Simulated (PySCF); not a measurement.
C₂H₃O₂, SMILES CC(=O)[O-], charge -1. Atoms are numbered in the order given.

```xyz
7

C     -1.3332    -0.1716     0.0127
C      0.2056     0.0202    -0.0043
O      0.8952    -1.0203    -0.0902
O      0.5930     1.2080     0.0754
H     -1.7356     0.1989     0.9690
H     -1.6122    -1.2272    -0.1163
H     -1.7917     0.4353    -0.7839
```
Charge -1, spin multiplicity 1.

Geometry optimised at PBE0-D3(BJ)/def2-SVPD.

Two levels are set side by side: PBE/pcSseg-2 (PySCF) and KT2/pcSseg-2 (PySCF). GIAO shifts against H2O (¹⁷O), TMS (¹H), TMS (¹³C) at the same level; non-relativistic, no solvent, atoms listed together averaged. Differences are taken from unrounded values.

| quantity | KT2 | PBE | PBE minus KT2 |
|---|---|---|---|
| δ(¹³C) of C1 (ppm) | 25.2 | 26.7 | 1.5 |
| δ(¹³C) of C2 (ppm) | 167.1 | 174.3 | 7.2 |

Rough cost on one machine, each run with all the roots and properties that it gave: KT2 against PBE within a factor of 2.
